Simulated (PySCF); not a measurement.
PySCF input file for C₂H₄ClNOSi, SMILES [Si@@H](Cl)(C)OC#N, CAM-B3LYP/def2-TZVP. The structure is a stationary point at PBE0-D3(BJ)/def2-SVP. The structure was generated by enumeration; whether it is a known compound was not checked. Other conformers were not sampled.

```python
import numpy as np
from pyscf import gto, scf, dft, lo
from pyscf.data import radii
from pyscf.prop.polarizability import rks as pol

mol = gto.M(
    atom='''
    C    -1.66625796    0.05856580    1.15260080
    Si   -0.31140392   -0.80647642    0.24441028
    Cl   -0.53552662   -0.59271033   -1.78336519
    O     1.18612088   -0.08553641    0.67410168
    C     1.41161447    1.17225453    0.73246974
    N     1.63322858    2.31046095    0.80011352
    H    -1.53044518   -0.04930994    2.23980815
    H    -2.64559321   -0.35965859    0.87544104
    H    -1.66427527    1.13115471    0.90356844
    H    -0.08978502   -2.22929821    0.57261552
    ''',
    basis='def2-TZVP',
    charge=0,
    spin=0,
    max_memory=1600,
    verbose=4,
)
mf = dft.RKS(mol, xc='cam-b3lyp').density_fit(auxbasis='def2-universal-jkfit')
mf.grids.level = 3
mf.conv_tol = 1e-10
mf.max_cycle = 100
mf.kernel()
mf.analyze()

# [left out here: the lines that compute and print the populations, bond orders and multipoles]
```

Program output:

```
[...]
MO #169 energy= 3.21284929109945   occ= 0
MO #170 energy= 3.2457489200973    occ= 0
MO #171 energy= 3.29825543659618   occ= 0
MO #172 energy= 3.35360802039607   occ= 0
MO #173 energy= 3.37164267186293   occ= 0
MO #174 energy= 3.38274021417277   occ= 0
MO #175 energy= 3.41199247250761   occ= 0
MO #176 energy= 3.56390285060834   occ= 0
MO #177 energy= 3.602892344204     occ= 0
MO #178 energy= 3.61177367500955   occ= 0
MO #179 energy= 3.63164112129749   occ= 0
MO #180 energy= 3.68284487622851   occ= 0
MO #181 energy= 3.72592382368929   occ= 0
MO #182 energy= 4.05231139797396   occ= 0
MO #183 energy= 4.05252428187308   occ= 0
MO #184 energy= 4.25471000854598   occ= 0
MO #185 energy= 4.26473670227042   occ= 0
MO #186 energy= 4.40249891864882   occ= 0
MO #187 energy= 4.42952076248492   occ= 0
MO #188 energy= 4.50277742737883   occ= 0
MO #189 energy= 4.50514395700807   occ= 0
MO #190 energy= 4.66619249653992   occ= 0
MO #191 energy= 4.66968861478484   occ= 0
MO #192 energy= 4.90197992023484   occ= 0
MO #193 energy= 5.05923099277491   occ= 0
MO #194 energy= 5.06939518009174   occ= 0
MO #195 energy= 5.17184269406225   occ= 0
MO #196 energy= 5.17331555365552   occ= 0
MO #197 energy= 5.37949561431113   occ= 0
MO #198 energy= 5.49337179613675   occ= 0
MO #199 energy= 5.49802226247513   occ= 0
MO #200 energy= 5.5572704392724    occ= 0
MO #201 energy= 5.56950749347165   occ= 0
MO #202 energy= 5.77447161906461   occ= 0
MO #203 energy= 6.25924228085194   occ= 0
MO #204 energy= 6.39402739494958   occ= 0
MO #205 energy= 6.42140246277316   occ= 0
MO #206 energy= 6.46942840050149   occ= 0
MO #207 energy= 6.5285389466067    occ= 0
MO #208 energy= 6.54682483078632   occ= 0
MO #209 energy= 6.68962006167793   occ= 0
MO #210 energy= 6.89107718128492   occ= 0
MO #211 energy= 7.04037986642352   occ= 0
MO #212 energy= 7.07804349547454   occ= 0
MO #213 energy= 7.22647892693554   occ= 0
MO #214 energy= 10.7775971675263   occ= 0
MO #215 energy= 10.7969839846447   occ= 0
MO #216 energy= 10.9298737595336   occ= 0
MO #217 energy= 11.6510407687169   occ= 0
MO #218 energy= 22.1879508031976   occ= 0
MO #219 energy= 23.3592801534668   occ= 0
MO #220 energy= 25.0191747227457   occ= 0
MO #221 energy= 32.1800326568995   occ= 0
MO #222 energy= 44.1359365747089   occ= 0
 ** Mulliken pop on meta-lowdin orthogonal AOs  **
 ** Mulliken pop  **
pop of  0 C 1s            1.99988
pop of  0 C 2s            1.07174
pop of  0 C 3s            0.00159
pop of  0 C 4s            0.00251
pop of  0 C 5s            0.00019
pop of  0 C 2px           1.18873
pop of  0 C 2py           1.17216
pop of  0 C 2pz           1.16231
pop of  0 C 3px           0.00170
pop of  0 C 3py           0.00192
pop of  0 C 3pz           0.00214
pop of  0 C 4px           0.00049
pop of  0 C 4py           0.00053
pop of  0 C 4pz           0.00039
pop of  0 C 3dxy          0.00164
pop of  0 C 3dyz          0.00138
pop of  0 C 3dz^2         0.00101
pop of  0 C 3dxz          0.00166
pop of  0 C 3dx2-y2       0.00079
pop of  0 C 4dxy          0.00020
pop of  0 C 4dyz          0.00012
pop of  0 C 4dz^2         0.00055
pop of  0 C 4dxz          0.00018
pop of  0 C 4dx2-y2       0.00061
pop of  0 C 4f-3          0.00096
pop of  0 C 4f-2          0.00009
pop of  0 C 4f-1          0.00011
pop of  0 C 4f+0          0.00110
pop of  0 C 4f+1          0.00019
pop of  0 C 4f+2          0.00004
pop of  0 C 4f+3          0.00008
pop of  1 Si 1s           1.99999
pop of  1 Si 2s           1.99964
pop of  1 Si 3s           0.96279
pop of  1 Si 4s           0.00665
pop of  1 Si 5s           0.00035
pop of  1 Si 2px          1.99984
pop of  1 Si 2py          1.99985
pop of  1 Si 2pz          1.99984
pop of  1 Si 3px          0.52949
pop of  1 Si 3py          0.76009
pop of  1 Si 3pz          0.56238
pop of  1 Si 4px          0.01003
pop of  1 Si 4py          0.01074
pop of  1 Si 4pz          0.01460
pop of  1 Si 5px          0.00220
pop of  1 Si 5py          0.00095
pop of  1 Si 5pz          0.00101
pop of  1 Si 6px          0.00017
pop of  1 Si 6py          0.00011
pop of  1 Si 6pz          0.00006
pop of  1 Si 3dxy         0.00839
pop of  1 Si 3dyz         0.01111
pop of  1 Si 3dz^2        0.01116
pop of  1 Si 3dxz         0.01218
pop of  1 Si 3dx2-y2      0.00944
pop of  1 Si 4dxy         0.00201
pop of  1 Si 4dyz         0.00114
pop of  1 Si 4dz^2        0.00425
pop of  1 Si 4dxz         0.00250
pop of  1 Si 4dx2-y2      0.00342
pop of  1 Si 4f-3         0.00091
pop of  1 Si 4f-2         0.00020
pop of  1 Si 4f-1         0.00060
pop of  1 Si 4f+0         0.00181
pop of  1 Si 4f+1         0.00121
pop of  1 Si 4f+2         0.00040
pop of  1 Si 4f+3         0.00042
pop of  2 Cl 1s           1.99999
pop of  2 Cl 2s           1.99969
pop of  2 Cl 3s           1.85128
pop of  2 Cl 4s           0.00130
pop of  2 Cl 5s           0.00019
pop of  2 Cl 2px          1.99992
pop of  2 Cl 2py          1.99992
pop of  2 Cl 2pz          1.99989
pop of  2 Cl 3px          1.91268
pop of  2 Cl 3py          1.92097
pop of  2 Cl 3pz          1.56257
pop of  2 Cl 4px          0.00109
pop of  2 Cl 4py          0.00185
pop of  2 Cl 4pz          0.00244
pop of  2 Cl 5px          0.00010
pop of  2 Cl 5py          0.00010
pop of  2 Cl 5pz          0.00051
pop of  2 Cl 6px          0.00010
pop of  2 Cl 6py          0.00015
pop of  2 Cl 6pz          0.00012
pop of  2 Cl 3dxy         0.00014
pop of  2 Cl 3dyz         0.00416
pop of  2 Cl 3dz^2        0.01362
pop of  2 Cl 3dxz         0.00441
pop of  2 Cl 3dx2-y2      0.00018
pop of  2 Cl 4dxy         0.00003
pop of  2 Cl 4dyz         0.00048
pop of  2 Cl 4dz^2        0.00055
pop of  2 Cl 4dxz         0.00035
pop of  2 Cl 4dx2-y2      0.00003
pop of  2 Cl 4f-3         0.00000
pop of  2 Cl 4f-2         0.00003
pop of  2 Cl 4f-1         0.00040
pop of  2 Cl 4f+0         0.00105
pop of  2 Cl 4f+1         0.00041
pop of  2 Cl 4f+2         0.00004
pop of  2 Cl 4f+3         0.00000
pop of  3 O 1s            1.99994
pop of  3 O 2s            1.56072
pop of  3 O 3s            0.00417
pop of  3 O 4s            0.00080
pop of  3 O 5s            0.00012
pop of  3 O 2px           1.68932
pop of  3 O 2py           1.42527
pop of  3 O 2pz           1.79025
pop of  3 O 3px           0.00375
pop of  3 O 3py           0.00383
pop of  3 O 3pz           0.00408
pop of  3 O 4px           0.00161
pop of  3 O 4py           0.00049
pop of  3 O 4pz           0.00071
pop of  3 O 3dxy          0.00177
pop of  3 O 3dyz          0.00107
pop of  3 O 3dz^2         0.00232
pop of  3 O 3dxz          0.00172
pop of  3 O 3dx2-y2       0.00423
pop of  3 O 4dxy          0.00016
pop of  3 O 4dyz          0.00007
pop of  3 O 4dz^2         0.00027
pop of  3 O 4dxz          0.00031
pop of  3 O 4dx2-y2       0.00033
pop of  3 O 4f-3          0.00042
pop of  3 O 4f-2          0.00012
pop of  3 O 4f-1          0.00025
pop of  3 O 4f+0          0.00022
pop of  3 O 4f+1          0.00014
pop of  3 O 4f+2          0.00007
pop of  3 O 4f+3          0.00021
pop of  4 C 1s            1.99989
pop of  4 C 2s            0.81536
pop of  4 C 3s            0.01201
pop of  4 C 4s            0.00180
pop of  4 C 5s            0.00034
pop of  4 C 2px           0.97179
pop of  4 C 2py           0.89584
pop of  4 C 2pz           0.96353
pop of  4 C 3px           0.00332
pop of  4 C 3py           0.01848
pop of  4 C 3pz           0.00268
pop of  4 C 4px           0.00035
pop of  4 C 4py           0.00110
pop of  4 C 4pz           0.00038
pop of  4 C 3dxy          0.00435
pop of  4 C 3dyz          0.00490
pop of  4 C 3dz^2         0.00083
pop of  4 C 3dxz          0.00041
pop of  4 C 3dx2-y2       0.00196
pop of  4 C 4dxy          0.00019
pop of  4 C 4dyz          0.00019
pop of  4 C 4dz^2         0.00011
pop of  4 C 4dxz          0.00010
pop of  4 C 4dx2-y2       0.00046
pop of  4 C 4f-3          0.00245
pop of  4 C 4f-2          0.00019
pop of  4 C 4f-1          0.00185
pop of  4 C 4f+0          0.00053
pop of  4 C 4f+1          0.00017
pop of  4 C 4f+2          0.00065
pop of  4 C 4f+3          0.00169
pop of  5 N 1s            1.99991
pop of  5 N 2s            1.56943
pop of  5 N 3s            0.01679
pop of  5 N 4s            0.00055
pop of  5 N 5s            0.00013
pop of  5 N 2px           1.13104
pop of  5 N 2py           1.41673
pop of  5 N 2pz           1.14947
pop of  5 N 3px           0.00136
pop of  5 N 3py           0.00236
pop of  5 N 3pz           0.00156
pop of  5 N 4px           0.00029
pop of  5 N 4py           0.00172
pop of  5 N 4pz           0.00017
pop of  5 N 3dxy          0.00392
pop of  5 N 3dyz          0.00344
pop of  5 N 3dz^2         0.00255
pop of  5 N 3dxz          0.00017
pop of  5 N 3dx2-y2       0.00710
pop of  5 N 4dxy          0.00010
pop of  5 N 4dyz          0.00007
pop of  5 N 4dz^2         0.00010
pop of  5 N 4dxz          0.00000
pop of  5 N 4dx2-y2       0.00025
pop of  5 N 4f-3          0.00051
pop of  5 N 4f-2          0.00002
pop of  5 N 4f-1          0.00038
pop of  5 N 4f+0          0.00008
pop of  5 N 4f+1          0.00003
pop of  5 N 4f+2          0.00010
pop of  5 N 4f+3          0.00030
pop of  6 H 1s            0.84924
pop of  6 H 2s            0.00360
pop of  6 H 3s            0.00234
pop of  6 H 2px           0.00004
pop of  6 H 2py           0.00002
pop of  6 H 2pz           0.00072
pop of  7 H 1s            0.84700
pop of  7 H 2s            0.00364
pop of  7 H 3s            0.00234
pop of  7 H 2px           0.00064
pop of  7 H 2py           0.00008
pop of  7 H 2pz           0.00004
pop of  8 H 1s            0.84137
pop of  8 H 2s            0.00422
pop of  8 H 3s            0.00253
pop of  8 H 2px           0.00005
pop of  8 H 2py           0.00069
pop of  8 H 2pz           0.00003
pop of  9 H 1s            1.08355
pop of  9 H 2s            0.00474
pop of  9 H 3s            0.00073
pop of  9 H 2px           0.00026
pop of  9 H 2py           0.00485
pop of  9 H 2pz           0.00035
 [note: PySCF takes these on meta-Lowdin orbitals]
 ** Mulliken atomic charges  **
charge of    0C =     -0.61701
charge of    1Si =      1.06809
charge of    2Cl =     -0.28073
charge of    3O =     -0.49877
charge of    4C =      0.29212
charge of    5N =     -0.31063
charge of    6H =      0.14404
charge of    7H =      0.14625
charge of    8H =      0.15113
charge of    9H =     -0.09448
Dipole moment(X, Y, Z, Debye): -3.11082, -3.65176,  0.81528
Mulliken charges [-0.4735  0.5498 -0.1981 -0.2881  0.0334 -0.0829  0.1528  0.1523  0.1702
 -0.0159] spin [0. 0. 0. 0. 0. 0. 0. 0. 0. 0.]
lowdin charges [-0.4416 -0.0525  0.2636  0.2153 -0.396   0.0013  0.1428  0.1423  0.1485
 -0.0237] spin [0. 0. 0. 0. 0. 0. 0. 0. 0. 0.]
meta_lowdin charges [-0.617   1.0681 -0.2807 -0.4988  0.2921 -0.3106  0.144   0.1462  0.1511
 -0.0945] spin [0. 0. 0. 0. 0. 0. 0. 0. 0. 0.]
IAO charges [-0.7577  1.2076 -0.3047 -0.5253  0.326  -0.3437  0.172   0.1746  0.1798
 -0.1286] spin [0. 0. 0. 0. 0. 0. 0. 0. 0. 0.]
bond order C1-Si2: Mayer 1.029, Wiberg (Lowdin) 1.258
bond order Si2-Cl3: Mayer 1.227, Wiberg (Lowdin) 1.845
bond order Si2-O4: Mayer 0.931, Wiberg (Lowdin) 1.263
bond order Si2-C5: Mayer 0.036, Wiberg (Lowdin) 0.212
bond order O4-C5: Mayer 1.201, Wiberg (Lowdin) 1.875
bond order O4-N6: Mayer 0.081, Wiberg (Lowdin) 0.216
bond order C5-N6: Mayer 2.996, Wiberg (Lowdin) 3.341
bond order C1-H7: Mayer 0.936, Wiberg (Lowdin) 0.888
bond order Si2-H7: Mayer 0.020, Wiberg (Lowdin) 0.101
bond order C1-H8: Mayer 0.939, Wiberg (Lowdin) 0.889
bond order Si2-H8: Mayer 0.024, Wiberg (Lowdin) 0.101
bond order C1-H9: Mayer 0.935, Wiberg (Lowdin) 0.884
bond order Si2-H9: Mayer 0.023, Wiberg (Lowdin) 0.102
bond order Si2-H10: Mayer 0.964, Wiberg (Lowdin) 0.915
dipole / D [-3.1108 -3.6518  0.8153] traceless quadrupole (Buckingham) / D A [[ 3.1369 -8.0889 -5.0078]
 [-8.0889 -8.2593 -5.3883]
 [-5.0078 -5.3883  5.1224]]
ESP charges [-0.6407  0.5435 -0.1434 -0.315   0.5554 -0.553   0.2074  0.1882  0.1952
 -0.0375]
Isotropic polarizability 63.9732637717
Polarizability anisotropy 9.66742795227
 [note: both in bohr^3. This anisotropy is taken from the diagonal elements alone (xx 58.39, yy 69.55, zz 63.98), so it depends on the molecule's orientation; the rotationally invariant anisotropy also includes the off-diagonal elements (xy 6.60, xz 0.24, yz 3.62) and is considerably larger]
```

The run converged.

Cost: about 2.8 core-minutes (a rough figure).
